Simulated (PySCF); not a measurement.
## Run times: silicon in def2-TZVPPD

Measured wall times of calculations with PySCF 2.14 in def2-TZVPPD, with no relativity, point nucleus, run from one Python driver. Hardware: 1 thread of Neoverse-V1 on a shared host, 1.3 GiB allowed. The two-electron integrals over 48 functions were computed once and kept in memory (0.12 CPU seconds with the set-up); the times below exclude them.

Launch command (the driver calls PySCF for each step listed in the task file):

```bash
OMP_NUM_THREADS=1 python atomrun2.py TASK.json OUT
```

```tsv
species	step	iterations	wall time (s)
Si [Ne] 3s2 3p2	CCSD(T) (4 electrons, 42 virtual orbitals)	11	1.1
Si+ [Ne] 3s2 3p1	CCSD(T) (3 electrons, 42 virtual orbitals)	11	0.99
Si+ [Ne] 3s2 3p1	CCSDT (3 electrons, 42 virtual orbitals)		5.6
Si(2+) [Ne] 3s2	CCSD(T) (2 electrons, 42 virtual orbitals)	8	0.22
Si- [Ne] 3s2 3p3	CCSD(T) (5 electrons, 42 virtual orbitals)	11	1.2
Si [Ne] 3s1 3p3	CCSD(T) (4 electrons, 43 virtual orbitals)	9	0.7
Si(2+) [Ne] 3p2	CCSD(T) (2 electrons, 43 virtual orbitals)	8	0.49
```

**Question.** Roughly how long does CCSDT (4 electrons, 42 virtual orbitals) take for Si [Ne] 3s2 3p2 here?

**Answer.** About 14 s.

Peak memory of the process: 0.49 GiB. Times on a shared host vary from run to run.
